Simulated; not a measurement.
The gradient vanishes at this geometry of [H7OSi2]+.

```xyz
10

Si     1.0612    -0.1100     1.2483
O     -0.4651     0.0928     0.3287
Si    -0.7996     0.0588    -1.4330
H      2.0323    -0.2268     0.1508
H      1.1438     1.1251     2.0443
H      0.8382    -1.3361     2.0311
H     -1.2483     0.2373     0.8813
H      0.5604    -0.0929    -1.9703
H     -1.4420     1.3595    -1.6812
H     -1.6812    -1.1078    -1.5999
```
Charge +1, spin multiplicity 1.

### Question
Minimum or saddle, according to PBE0/def2-TZVP, restricted?

### Answer
Saddle of order 2, 64i, 44i cm⁻¹. Harmonic wavenumbers (cm⁻¹): 64i, 44i, 205, 327, 498, 602 (the lowest ones). The lowest imaginary mode moves mainly H8, H4, H10, H9, H5. Stepping along it and relaxing lowers the energy by 0.34 kcal/mol: the bonds are kept (that point against this one: another conformation, H–Si–O–Si torsions 0/60/119/120/180° against 4/116/124°), and the point group is then Cs (minimum).
